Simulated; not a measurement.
Molecule: bis(ethenyl)borinic acid, C$_{4}$H$_{7}$BO (charge 0, singlet). SMILES: C=CB(O)C=C
Geometry from a B3LYP-D3(BJ)/def2-TZVP optimisation:
```
B
O 1 1.3677
H 2 0.9624 1 113.77
C 1 1.5567 2 117.48 3 -177.00
C 4 1.3350 1 123.48 2 -0.45
H 5 1.0844 4 120.92 1 0.30
H 5 1.0847 6 116.49 4 -179.99
H 4 1.0879 5 117.73 6 180.00
C 1 1.5653 2 121.48 3 3.54
C 9 1.3341 1 124.73 2 19.62
H 10 1.0843 9 122.85 1 178.00
H 10 1.0872 11 115.07 9 178.76
H 9 1.0881 10 117.04 11 0.86
```

Wanted: atomisation energy, in kcal/mol. Set-up: atomisation electronic, to ground-state atoms; no spin-orbit coupling; non-relativistic; 6-311+G** with 5d; LANL2DZ all-electron up to Ne; 6-31G* and kin with 6d, 5d where marked; no dispersion term unless named; UHF or UKS for open shells. Ab initio and DFT rows: single points at B3LYP-D3(BJ) geometries.

```csv
level,program,atomisation energy (kcal/mol)
PBE/STO-3G,unnamed code,1602.8
PBE/3-21G,unnamed code,1363.8
PBE/LANL2DZ,unnamed code,1333.8
PBE/6-31G*,unnamed code,1371.4
PBE/def2-SVP,unnamed code,1384.0
PBE/6-311+G**,unnamed code,1364.6
PBE/def2-TZVPD,unnamed code,1370.6
```

No value to compare with is used here. The 6 habitual levels span 1333.8 (PBE/LANL2DZ) to 1602.8 kcal/mol (PBE/STO-3G); PBE/def2-TZVPD gives 1370.6.

The sets are all those run for this method; left out are runs that failed, that the program found above a lower state of the same kind, or whose <S^2> lies over 0.5 above the pure value.
